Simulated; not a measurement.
Values are calculated unless marked as measured or tabulated.
Species: Cl IX. Configuration: 1s1.75 2s2 2p5.25 (fractional occupations, a model configuration).

Code: a radial shooting solver on a logarithmic mesh with Libxc functionals. Model: scalar-relativistic Kohn-Sham, BP86, spin-unpolarised, spherical densities, point nucleus.

Energy parts (hartree):
total: -409.87115
kinetic: 411.97051
electron-nucleus: -917.08109
Hartree: 117.39160
exchange-correlation: -22.15216

Orbitals (lengths in bohr, moments of r in powers of bohr; r(90%) holds 90 % of the orbital's charge):
\begin{tabular}{lrrrrrr}
orbital & occ. & eigenvalue (hartree) & <r^2> & <1/r> & <r^4> & r(90%) \\ \hline
1s & 1.75 & -110.2017 & 0.01100 & 16.76 & 0.0003111 & 0.161 \\
2s & 2 & -16.13188 & 0.2143 & 3.452 & 0.08031 & 0.662 \\
2p & 5.25 & -14.04225 & 0.1799 & 3.375 & 0.06602 & 0.629 \\
3s & 0 & -5.40346 & 1.504 & 1.244 & 3.355 & 1.68 \\
3p & 0 & -4.83391 & 1.566 & 1.186 & 3.759 & 1.73 \\
3d & 0 & -4.05661 & 1.469 & 1.059 & 3.630 & 1.73 \\
\end{tabular}

The highest occupied level is 2p at -382.11 eV. Summed over all electrons, <r^2> = 1.392 bohr^2, which gives a Langevin (diamagnetic) susceptibility term of -1.1 x 10^-6 cm^3/mol. The density falls to 0.001 e/bohr^3 at r = 1.34 bohr.

Timing: the run behind this took 0.05 s of wall time on one thread (processor not recorded).
